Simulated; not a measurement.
Reaction (formal hydrolysis of the Si–F bond): `CN[Si](F)(F)Cl` + H₂O → `CN[Si](O)(F)Cl` + H–F

Computed with an electronic-structure code on PBE0-D4/def2-TZVP structures; ΔE is electronic, products minus reactants. CCSD(T)/CBS is the MP2 limit (def2-TZVPP, def2-QZVPP) plus CCSD(T) − MP2 in def2-TZVPP, frozen cores. This one scheme is used for every species. One conformer a species, not always the lowest.

```
         level  ΔE (kJ/mol)
 HF/def2-TZVPP         44.0
 HF/def2-QZVPP         45.7
MP2/def2-QZVPP         36.0
CCSD/CBS(def2)         39.0
```

What does CCSD(T)/CBS give? (Estimate.)

The program gave: +37.6 kJ/mol. The listed levels differ from it by 6.4, 8.1, -1.6, 1.4 kJ/mol.

Largest T1 diagnostic among the species: 0.010.

The D4 term adds −3.7 kJ/mol with B3LYP and −2.1 kJ/mol with PBE0; it sums over pairs of atoms, weighted by their polarisabilities, and B3LYP, whose exchange is more repulsive, gets the larger term. In def2-TZVPP, CCSD(T) changes the Hartree–Fock value by −7.7 kJ/mol (the triples alone add −1.4 kJ/mol) and MP2 changes it by −9.3 kJ/mol.

CCSD(T)/CBS has its own doubt, a few kJ/mol and more with outer-core shells, so smaller differences from it don't rank the levels.

B3LYP here is the variant with VWN-RPA as its local correlation; programs differ in this.

Wall times of runs on species here (2 to 11 atoms): CCSD(T)/def2-QZVPP single point (2 runs), 0.75 to 1.4 s each on 2 threads; CCSD(T)/def2-TZVPP single point (4 runs), 0.25 s to 4.9 min each on 2 to 4 threads. The processor was Arm Neoverse V2 (where recorded). Some hosts were shared, so the times are rough. The program was a development build.
